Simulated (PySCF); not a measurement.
Spectra and structures to be paired. Computed with PySCF, TDDFT wB97X-D/def2-SVPD, vertical, gas phase, core orbitals frozen in the response. Geometries: GFN2-xTB; one conformer of each isolated species. Triplets are in the Tamm–Dancoff approximation. Ions are computed without counter-ions or solvent.

A. `[SiH3]/C=C(/Cl)C[SiH3]`
B. `c1[n+](cc[nH]1)C(C)=O`
C. `[SiH3]SCc1cnsc1`
D. `C(/[SiH2]C#N)=C/SSC`

Lowest singlet levels (six at most, fewer where fewer were computed) with oscillator strengths:

1. 4.53 eV (f 0.014); 4.72 eV (f 0.010); 5.39 eV (f 0.138); 5.71 eV (f 0.009); 6.26 eV (f 0.002); 6.49 eV (f 0.048); T1 3.66 eV
2. 4.93 eV (f 0.000); 5.76 eV (f 0.058); 7.22 eV (f 0.000); 7.59 eV (f 0.001); 7.84 eV (f 0.488); 8.30 eV (f 0.005); T1 4.30 eV
3. 6.07 eV (f 0.374); 6.53 eV (f 0.003); 6.89 eV (f 0.000); 6.92 eV (f 0.005); 7.39 eV (f 0.019); 7.59 eV (f 0.003); T1 4.00 eV
4. 5.29 eV (f 0.040); 5.61 eV (f 0.076); 5.63 eV (f 0.023); 5.80 eV (f 0.013); 6.13 eV (f 0.065); 6.32 eV (f 0.025); T1 3.99 eV

Question: Match each spectrum to its molecule.

Answer: 1 = D, 2 = B, 3 = A, 4 = C.
- A: S1 at 6.07 eV, HOMO→LUMO (96%); Löwdin shares by element: HOMO carbon 62%, chlorine 19% (atoms not listed hold the other 19%); LUMO carbon 52% or more, silicon 14% or more, chlorine 8% (atoms not listed hold the other 26%); HOMO -9.10 and LUMO 0.95 eV.
- B: S1 at 4.93 eV, HOMO-1→LUMO (88%); Löwdin shares by element: HOMO carbon 75% or more, nitrogen 9% or more (atoms not listed hold the other 16%); LUMO carbon 39% or more, oxygen 16%, nitrogen 14% or more (atoms not listed hold the other 31%); HOMO -14.62 and LUMO -4.66 eV; point group Cs, 2 of its 6 listed states under f = 0.0005.
- C: S1 at 5.29 eV, HOMO→LUMO (80%), HOMO→LUMO+2 (9%); Löwdin shares by element: HOMO sulfur 62% or more, carbon 13% or more, silicon 7% (atoms not listed hold the other 18%); LUMO carbon 35% or more, sulfur 22% or more, nitrogen 17% (atoms not listed hold the other 26%); HOMO -8.76 and LUMO 0.45 eV.
- D: S1 at 4.53 eV, HOMO→LUMO (81%), HOMO→LUMO+1 (11%); Löwdin shares by element: HOMO sulfur 63%, carbon 22% or more; LUMO carbon 40% or more, sulfur 30% (atoms not listed hold the other 30%); HOMO -8.83 and LUMO 0.19 eV.

Timing: 4 timed runs behind this (TDDFT wB97X-D/def2-SVPD; inputs of 15 atoms) needed 63 s to 3.6 min of wall time each, on one thread of Arm Neoverse N1 or Intel Xeon at 2.5 GHz (where recorded). Some hosts were shared with other jobs.
